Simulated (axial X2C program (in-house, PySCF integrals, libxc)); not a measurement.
**Excited states of MgAt⁺ by EOM-EE-CCSD**

Calculated with an axial X2C code built on PySCF integrals: two-component X2C with atomic mean-field Coulomb and Gaunt terms, Gaussian nuclei, basis At dyall-acv3z, Mg dyall-acv3z with contracted cores.

R = 2.606 Å (near the PBE0 minimum at charge 1 of the determinant lowest at the starting distance; the state shown can have its own minimum elsewhere).

Hartree–Fock spinors of MgAt⁺ (one of each Kramers pair; a window near the gap, which can cut inner shells):

| ω | occupied | ε (eV) | character |
| --- | --- | --- | --- |
| 1/2 | yes | -30.01 | 77% At s, 8% Mg p, 7% Mg d |
| 1/2 | yes | -17.34 | 82% At p, 6% Mg s, 4% Mg p |
| 1/2 | yes | -14.14 | 66% At p, 20% Mg s, 4% Mg p |
| 3/2 | yes | -13.25 | 80% At p, 8% Mg d, 7% Mg p |
| 1/2 | no | -6.48 | 43% Mg s, 33% Mg p, 16% At p |
| 1/2 | no | -3.68 | 78% Mg p, 10% At d, 8% Mg d |
| 3/2 | no | -3.62 | 74% Mg p, 10% At d, 10% Mg d |
| 1/2 | no | -2.48 | 66% Mg p, 22% Mg d, 6% At s |
| 1/2 | no | -2.22 | 85% Mg s, 6% Mg p, 4% At d |
| 3/2 | no | -1.59 | 91% Mg p, 6% At p, 3% At d |

Vertical excitation energies from the closed-shell determinant state of MgAt⁺:

```tsv
Ω	excitation (eV)	cm⁻¹	hole of the leading pair	particle of the leading pair	weight of the pair (for Ω = 0 its time-reversed partner can hold as much again)	singles weight
2	1.642	13246	80% At pπ, 8% Mg dπ, 7% Mg pπ	45% Mg sσ, 21% Mg pσ, 17% At pσ	0.93	0.93
1	1.707	13766	80% At pπ, 8% Mg dπ, 7% Mg pπ	45% Mg sσ, 21% Mg pσ, 17% At pσ	0.92	0.93
0⁻	2.249	18141	34% At pπ, 31% At pσ, 21% Mg sσ	45% Mg sσ, 21% Mg pσ, 17% At pσ	0.48	0.97
1	2.281	18395	33% At pπ, 32% At pσ, 22% Mg sσ	45% Mg sσ, 22% Mg pσ, 17% At pσ	0.95	0.97
0⁺	3.168	25553	54% At pπ, 16% At pσ, 16% Mg sσ	44% Mg sσ, 23% Mg pσ, 15% At pσ	0.43	0.91
1	4.541	36626	80% At pπ, 8% Mg dπ, 7% Mg pπ	74% Mg pπ, 15% At dπ	0.84	0.92
0⁻	4.582	36953	80% At pπ, 8% Mg dπ, 7% Mg pπ	70% Mg pπ, 17% At dπ, 6% At pπ	0.38	0.93
2	4.668	37654	80% At pπ, 8% Mg dπ, 7% Mg pπ	75% Mg pπ, 14% At dπ	0.91	0.92
3	4.694	37857	80% At pπ, 8% Mg dπ, 7% Mg pπ	71% Mg pπ, 16% At dπ, 6% At pπ	0.92	0.92
```

This point took 50 s on 1 thread of AMD EPYC 9R14 (Zen 4), with other jobs on the host.

Reference electrons by ω block (each with its −ω partner): 1/2: 28, 3/2: 14, 5/2: 5, 7/2: 1. 18 electrons of MgAt⁺ correlated (inner shells frozen), 84 natural virtual spinors (a truncated set); levels can be off by some tenths of an eV. Roots sought by Ω: (0: 5, 1: 4, 2: 3, 3: 1); the list ends where they run out and leaves out roots under 60 % singles weight. The solver can skip a root, and states that need a further excitation, which the method places far too high, are missing though they may lie low or lowest. T1 of the reference 0.009 (Lee–Taylor). Number of frozen shells: At 5 s, 4 p, 2 d, 1 f; Mg 2 s, 1 p.
